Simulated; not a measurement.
Species: Pu44+. Configuration: [Kr] 4d8 4f4 5p2 (not the ground configuration).

Calculated with a radial shooting solver on a logarithmic mesh with Libxc functionals: Dirac Kohn-Sham, RPBE, spin-unpolarised, spherical densities, point nucleus; open shells fill j = l - 1/2 first.

Energy parts (eV):
total: -773774.01
kinetic: 970160.15
electron-nucleus: -1914912.27
Hartree: 182331.63
exchange-correlation: -11353.52

Orbitals (lengths in bohr, moments of r in powers of bohr; <r^-3> diverges for s and p1/2):
| orbital | occ. | eigenvalue (eV) | <r^-3> | small-component weight |
|---|---|---|---|---|
| 1s1/2 | 2 | -124065.7 | - | 1.34e-01 |
| 2s1/2 | 2 | -24949.86 | - | 3.18e-02 |
| 2p1/2 | 2 | -24134.47 | - | 3.19e-02 |
| 2p3/2 | 4 | -19869.16 | 38220 | 2.67e-02 |
| 3s1/2 | 2 | -7767.322 | - | 1.11e-02 |
| 3p1/2 | 2 | -7403.306 | - | 1.10e-02 |
| 3p3/2 | 4 | -6401.679 | 9728 | 9.51e-03 |
| 3d3/2 | 4 | -5841.209 | 1732 | 9.37e-03 |
| 3d5/2 | 6 | -5639.990 | 1317 | 9.00e-03 |
| 4s1/2 | 2 | -3258.633 | - | 4.51e-03 |
| 4p1/2 | 2 | -3094.687 | - | 4.42e-03 |
| 4p3/2 | 4 | -2791.401 | 3041 | 3.91e-03 |
| 4d3/2 | 4 | -2538.433 | 531.1 | 3.73e-03 |
| 4d5/2 | 4 | -2478.967 | 397.0 | 3.61e-03 |
| 4f5/2 | 4 | -2167.114 | 107.1 | 3.31e-03 |
| 4f7/2 | 0 | -2149.253 | 100.7 | 3.26e-03 |
| 5p1/2 | 2 | -1674.683 | - | 2.13e-03 |
| 5p3/2 | 0 | -1556.144 | 1219 | 1.95e-03 |

The highest occupied level is 5p1/2 at -1674.7 eV. The configuration is held as typed, so some empty levels lie below it. The density falls to 0.001 e/bohr^3 at r = 1.14 bohr. Summed over all electrons, <r^2> = 3.194 bohr^2, which gives a Langevin (diamagnetic) susceptibility term of -2.53 x 10^-6 cm^3/mol.

Run time: the calculation behind this took 0.18 s of wall time on one thread (processor not recorded).
